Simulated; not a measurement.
The aim was a calculation of H2Cl3NTi, charge -1, doublet, at a GFN2-xTB geometry (such geometries of metal compounds can be far from the true shape) (the multiplicity is a formal guess) (a gas-phase anion, which may not be bound at this level) with B3LYP/6-31G.

Here is a job for the program.
Input:
```yaml
crystal:
  periodic: [false, false, false]
  atoms:
    - {symbol: Ti, position_ang: [-0.15288169, -0.24068994, -0.02732358]}
    - {symbol: Cl, position_ang: [1.91035049, -0.29612671, -0.87734476]}
    - {symbol: Cl, position_ang: [0.11854514, 0.21846428, 2.13778267]}
    - {symbol: Cl, position_ang: [-1.19203690, 1.40776354, -1.11091908]}
    - {symbol: N, position_ang: [-1.13394003, -1.81277230, -0.20506932]}
    - {symbol: H, position_ang: [-0.84108855, -2.68133374, -0.65358968]}
    - {symbol: H, position_ang: [-2.08453266, -1.94580049, 0.14837338]}
basis:
  gaussian:
    orbitals: 6-31G
hamiltonian:
  xc: b3lyp
total_charge: -1
magnetization: {spin_polarized: true, initial_magnetization: 2}
```

What the program printed (banner, timings and long lists left out):

```
Error: a molecule whose nuclei and cores have a total charge of 82 cannot have a net charge of -1 together with 2 unpaired electrons
```

**Question.** What went wrong, and how is it mended?

**Answer.** initial_magnetization was given the multiplicity, not the unpaired electrons. The program stops before any SCF cycle: `Error: a molecule whose nuclei and cores have a total charge of 82 cannot have a net charge of -1 together with 2 unpaired electrons`. Mend: 1.
```diff
 total_charge: -1
-magnetization: {spin_polarized: true, initial_magnetization: 2}
+magnetization: {spin_polarized: true, initial_magnetization: 1}
```
The mended run converges to -2286.23883 Eh.
